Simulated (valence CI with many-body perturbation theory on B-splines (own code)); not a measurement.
Sg¹⁰¹⁺: electric-dipole lines

Calculated by configuration interaction combined with many-body perturbation theory (CI+MBPT): three valence electrons over a frozen Dirac-Fock core [He], a basis of 11 s, 11 p, 10 d, 8 f, 5 g, 2 h functions for each j, with the one-electron correlation potential Σ1 (screened to all orders), the two-electron term Σ2, the three-electron term Σ3, Breit, model QED; selected single and double excitations, second order for the rest, scaled by the run's own slope (own B-spline code, finite nucleus).

The last digits are not significant, and no measured levels were compared; by estimate large intervals hold to a few tenths of a per cent, small ones and those within an open d or f shell to about a per cent.

Lines 1 to 50 of 585 in falling wavelength, among levels below 41175 eV, chosen from the strongest by gf and those to the six lowest levels. Wavelengths and rates use the calculated energies. Electric multipoles are in the length gauge with retardation, E1 and E2 with the static RPA response of the core. Weak lines are less certain than strong ones. Lines between different terms over intervals too small for the method are left out, as are lines whose strength nearly cancels. The highest levels of a list are the least certain.

Levels are named by their leading jj configuration (3d3/2^4 stands for four electrons in 3d with j = 3/2), which in mixed levels can hold well under half, so a name can repeat and another be missing. Letters in brackets count levels of one name in rising energy.

```
λ vac (Å)                       Upper                       Lower   A (s⁻¹)  S (a.u.)
    381.4  (2s 2p1/2 5g9/2) J=9/2 [b]  (2s 2p1/2 5f7/2) J=7/2 [b]  7.39e+08  2.02e-01
    380.7       (2p1/2^2 5g9/2) J=9/2       (2p1/2^2 5f7/2) J=7/2  7.82e+08  2.13e-01
    379.1  (2s 2p1/2 5g9/2) J=9/2 [a]  (2s 2p1/2 5f7/2) J=7/2 [a]  7.91e+08  2.13e-01
    377.4          (2s^2 5g9/2) J=9/2          (2s^2 5f7/2) J=7/2  8.02e+08  2.13e-01
    371.8     (2s 2p1/2 5g9/2) J=11/2      (2s 2p1/2 5f7/2) J=9/2  8.39e+08  2.56e-01
    225.5      (2s 2p1/2 5g7/2) J=5/2      (2s 2p1/2 5f5/2) J=3/2  3.21e+09  1.09e-01
    223.2  (2s 2p1/2 5g7/2) J=7/2 [b]  (2s 2p1/2 5f5/2) J=5/2 [b]  3.42e+09  1.50e-01
    222.3       (2p1/2^2 5g7/2) J=7/2       (2p1/2^2 5f5/2) J=5/2  3.77e+09  1.64e-01
    222.1  (2s 2p1/2 5g7/2) J=7/2 [a]  (2s 2p1/2 5f5/2) J=5/2 [a]  3.78e+09  1.64e-01
    221.8          (2s^2 5g7/2) J=7/2          (2s^2 5f5/2) J=5/2  3.80e+09  1.64e-01
    219.7      (2s 2p1/2 5g7/2) J=9/2      (2s 2p1/2 5f5/2) J=7/2  3.91e+09  2.04e-01
    209.4       (2p1/2^2 5f7/2) J=7/2       (2p1/2^2 5d5/2) J=5/2  7.99e+09  2.89e-01
    204.2      (2s 2p1/2 5f7/2) J=5/2      (2s 2p1/2 5d5/2) J=3/2  7.65e+09  1.93e-01
    203.9  (2s 2p1/2 5f7/2) J=7/2 [b]  (2s 2p1/2 5d5/2) J=5/2 [b]  7.93e+09  2.66e-01
    202.7  (2s 2p1/2 5f7/2) J=7/2 [a]  (2s 2p1/2 5d5/2) J=5/2 [a]  8.79e+09  2.89e-01
    202.0      (2s 2p1/2 5f7/2) J=9/2      (2s 2p1/2 5d5/2) J=7/2  8.89e+09  3.62e-01
    196.5          (2s^2 5f7/2) J=7/2          (2s^2 5d5/2) J=5/2  9.65e+09  2.89e-01
    107.9       (2p1/2^2 4f7/2) J=7/2       (2p1/2^2 4d5/2) J=5/2  1.63e+10  8.10e-02
    107.8      (2s 2p1/2 4f7/2) J=5/2      (2s 2p1/2 4d5/2) J=3/2  1.45e+10  5.38e-02
    106.5  (2s 2p1/2 4f7/2) J=7/2 [b]  (2s 2p1/2 4d5/2) J=5/2 [b]  1.55e+10  7.38e-02
    104.7  (2s 2p1/2 4f7/2) J=7/2 [a]  (2s 2p1/2 4d5/2) J=5/2 [a]  1.77e+10  8.03e-02
    103.0      (2s 2p1/2 4f7/2) J=9/2      (2s 2p1/2 4d5/2) J=7/2  1.87e+10  1.01e-01
    102.0          (2s^2 4f7/2) J=7/2          (2s^2 4d5/2) J=5/2  1.92e+10  8.05e-02
    100.3      (2s 2p1/2 5f5/2) J=3/2      (2s 2p1/2 5d3/2) J=1/2  4.66e+10  9.27e-02
    98.17  (2s 2p1/2 5f5/2) J=5/2 [b]  (2s 2p1/2 5d3/2) J=3/2 [b]  5.95e+10  1.67e-01
    97.81       (2p1/2^2 5f5/2) J=5/2       (2p1/2^2 5d3/2) J=3/2  7.26e+10  2.01e-01
    97.00  (2s 2p1/2 5f5/2) J=5/2 [a]  (2s 2p1/2 5d3/2) J=3/2 [a]  7.37e+10  1.99e-01
    96.81          (2s^2 5f5/2) J=5/2          (2s^2 5d3/2) J=3/2  7.46e+10  2.00e-01
    96.54      (2s 2p1/2 5f5/2) J=7/2      (2s 2p1/2 5d3/2) J=5/2  7.53e+10  2.67e-01
    93.56      (2s 2p1/2 5d5/2) J=3/2      (2s 2p1/2 5p3/2) J=1/2  7.31e+10  1.18e-01
    92.66       (2p1/2^2 5d5/2) J=5/2       (2p1/2^2 5p3/2) J=3/2  1.10e+11  2.60e-01
    92.34      (2s 2p1/2 5d5/2) J=7/2      (2s 2p1/2 5p3/2) J=5/2  1.11e+11  3.45e-01
    91.92  (2s 2p1/2 5d5/2) J=5/2 [a]  (2s 2p1/2 5p3/2) J=3/2 [a]  1.12e+11  2.59e-01
    91.76  (2s 2p1/2 5d5/2) J=5/2 [b]  (2s 2p1/2 5p3/2) J=3/2 [b]  9.56e+10  2.19e-01
    91.37          (2s^2 5d5/2) J=5/2          (2s^2 5p3/2) J=3/2  1.14e+11  2.57e-01
    51.43      (2s 2p1/2 4f5/2) J=3/2      (2s 2p1/2 4d3/2) J=1/2  1.04e+11  2.79e-02
    51.02  (2s 2p1/2 4f5/2) J=5/2 [b]  (2s 2p1/2 4d3/2) J=3/2 [b]  1.17e+11  4.59e-02
    50.85       (2p1/2^2 4f5/2) J=5/2       (2p1/2^2 4d3/2) J=3/2  1.45e+11  5.63e-02
    50.27  (2s 2p1/2 4f5/2) J=5/2 [a]  (2s 2p1/2 4d3/2) J=3/2 [a]  1.46e+11  5.49e-02
    50.09          (2s^2 4f5/2) J=5/2          (2s^2 4d3/2) J=3/2  1.49e+11  5.56e-02
    49.97      (2s 2p1/2 4f5/2) J=7/2      (2s 2p1/2 4d3/2) J=5/2  1.52e+11  7.50e-02
    47.53      (2s 2p1/2 4d5/2) J=7/2      (2s 2p1/2 4p3/2) J=5/2  2.98e+11  1.26e-01
    47.52       (2p1/2^2 4d5/2) J=5/2       (2p1/2^2 4p3/2) J=3/2  2.99e+11  9.51e-02
    47.02  (2s 2p1/2 4d5/2) J=5/2 [a]  (2s 2p1/2 4p3/2) J=3/2 [a]  3.04e+11  9.37e-02
    46.78  (2s 2p1/2 4d5/2) J=5/2 [b]  (2s 2p1/2 4p3/2) J=3/2 [b]  2.62e+11  7.95e-02
    46.61          (2s^2 4d5/2) J=5/2          (2s^2 4p3/2) J=3/2  3.06e+11  9.17e-02
    46.52      (2s 2p1/2 4d5/2) J=3/2      (2s 2p1/2 4p3/2) J=1/2  2.35e+11  4.67e-02
    32.30      (2s 2p1/2 2p3/2) J=5/2          (2s^2 2p3/2) J=3/2  1.36e+10  1.35e-03
    24.43       (2p1/2^2 5d3/2) J=3/2      (2s 2p1/2 5d3/2) J=1/2  5.45e+11  1.57e-02
    24.27       (2p1/2^2 5p3/2) J=3/2      (2s 2p1/2 5p3/2) J=1/2  6.80e+11  1.92e-02
```

Timing: the run behind this took 1.8 min of wall time on one thread of Intel Xeon Platinum 8259CL (Skylake/Cascade Lake). The host was shared, so the time is rough.
